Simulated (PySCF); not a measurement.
Substituent chemical shifts

Parent skeleton `[CH2:1]=[N:2][SiH2:3][SiH2:4][O:5][CH3:6]`; one hydrogen on atom 4 is replaced by X. Hydrogens on one atom are averaged.

PySCF 2.14.0 with density-fitted response routines calculation with structure optimised with GFN2-xTB and shielding tensors at PBE0/pcSseg-1 (GIAO); one computed conformer, fast rotation and ring inversion assumed for equivalent nuclei, non-relativistic, gas phase.

δ = σ(ref) − σ, references computed at the same level: $^{13}$C (σ = 186.93 ppm), $^{29}$Si (σ = 349.16 ppm), $^{1}$H (σ = 31.72 ppm) vs TMS; $^{15}$N (σ = 267.73 ppm) vs NH3; $^{17}$O (σ = 336.08 ppm) vs H2O.

Parent (X = H): C1 173.3, N2 410.5, Si3 -60.3, Si4 -23.7, O5 -11.7, C6 55.1, H(C1) 8.65, H(Si3) 5.50, H(Si4) 5.30 ppm. Effects are Δδ = δ(X) − δ(H), positive for deshielding.

Problem. Give Δδ (ppm) for X = CH2SiH3, CN, CHO, NMe2, NHCH3, CONH2, OSiH3, COOCH3, N=CH2.

Solution. 
```csv
X,SMILES,C1,N2,Si3,Si4,O5,C6,H(C1),H(Si3),H(Si4)
CH2SiH3,C=N[SiH2][Si@@H](C[SiH3])OC,+1.2,-0.1,-2.2,+12.1,+11.2,-1.0,+0.11,-0.20,+0.31
CN,C=N[SiH2][Si@@H](C#N)OC,+0.9,-4.1,+4.4,-19.3,+15.4,+0.4,-0.01,-0.12,+0.05
CHO,C=N[SiH2][Si@@H](C=O)OC,+0.3,+2.8,+2.6,-16.4,+8.2,-0.4,+0.04,-0.23,-0.31
NMe2,C=N[SiH2][Si@H](OC)N(C)C,+1.3,+3.9,-0.4,+3.5,+15.3,-3.1,+0.12,-0.22,+0.45
NHCH3,C=N[SiH2][Si@H](NC)OC,-2.2,+4.7,-4.7,+12.2,+17.2,-3.0,-0.05,-0.16,+0.31
CONH2,C=N[SiH2][Si@H](OC)C(N)=O,-0.1,+5.5,+5.4,-16.2,+10.9,-0.9,+0.05,-0.15,-0.25
OSiH3,C=N[SiH2][Si@@H](OC)O[SiH3],-1.1,+11.2,-2.7,+1.4,+56.9,-2.1,+0.08,-0.30,+0.16
COOCH3,C=N[SiH2][Si@H](OC)C(=O)OC,+0.2,-2.0,+2.5,-11.2,+9.3,-0.4,-0.03,-0.18,+0.10
N=CH2,C=N[SiH2][Si@H](N=C)OC,-2.7,+9.6,+13.9,+6.7,+30.5,-2.3,-0.04,-0.30,+0.21
```

Problem. Which position responds most, and to which substituents?

Solution. O5: from +8.2 ppm with CHO to +56.9 ppm with OSiH3.

Experimental scales use liquid or dissolved standards, which lie at an offset from isolated NH3 (liquid NH3: subtract about 20 ppm) and H2O (liquid H2O: subtract about 36 ppm). Unscaled 15N shifts of sp2 nitrogen come out 20 to 40 ppm too high even then.

Cost: 10 timed runs behind this (PBE0/pcSseg-1 NMR shielding; inputs of 15 to 23 atoms) took 45 s to 2.3 min of wall time each (median 77 s), on one thread of various Arm Neoverse and Intel Xeon processors. The hosts were shared, so the times are rough.
